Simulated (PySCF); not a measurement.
Atom-mapped SMILES (the numbers label the heavy atoms): `[CH3:1]/[CH:2]=[CH:3]\[C:4](=[O:5])[O:6][CH3:7]`; H(Xn) means a hydrogen on atom n.

Geometry: GFN2-xTB; GIAO shifts from PySCF 2.14, gas phase, non-relativistic, averaged over equivalent atoms.

At PBE0/pcSseg-1 (159 basis functions, 16 s wall time on 1 thread of an AMD EPYC 7B13, shared host):
```
atoms  δ (ppm)
   C4    174.3
   C2    159.7
   C3    126.1
   C7     53.2
   C1     17.7
   O5    419.5
   O6    203.0
H(C2)     6.81
H(C3)     5.98
H(C7)     3.90
H(C1)     2.65
```

Referencing at the same level of theory: ¹³C (σref 186.93) and ¹H (σref 31.72) vs TMS; ¹⁷O (σref 336.08) vs H2O.

Task: Predict the values at PBE0/Sadlej pVTZ on the same geometry.

Result: 
```tsv
atoms	δ at PBE0/Sadlej pVTZ	change
C4	176.1	+1.8
C2	158.1	-1.6
C3	124.0	-2.1
C7	52.3	-0.9
C1	13.5	-4.2
O5	395.4	-24.1
O6	190.9	-12.1
H(C2)	7.26	+0.45
H(C3)	6.50	+0.52
H(C7)	4.10	+0.20
H(C1)	2.65	+0.00
```

δ = σ(ref) − σ, references computed at the same level: TMS for ¹³C (σ = 197.36 ppm) and ¹H (σ = 32.08 ppm); H2O for ¹⁷O (σ = 337.59 ppm).

The largest change is at O5 (ester carbonyl oxygen). Cost: 240 basis functions, 44 s wall time on 1 thread of an AMD EPYC 7B13, shared host. The order of the carbon signals is the same at both levels.

Unscaled 17O shifts of doubly bonded oxygen tend to come out too high, by tens of ppm or more. Experimental scales use liquid or dissolved standards, which lie at an offset from isolated H2O (liquid H2O: subtract about 36 ppm).
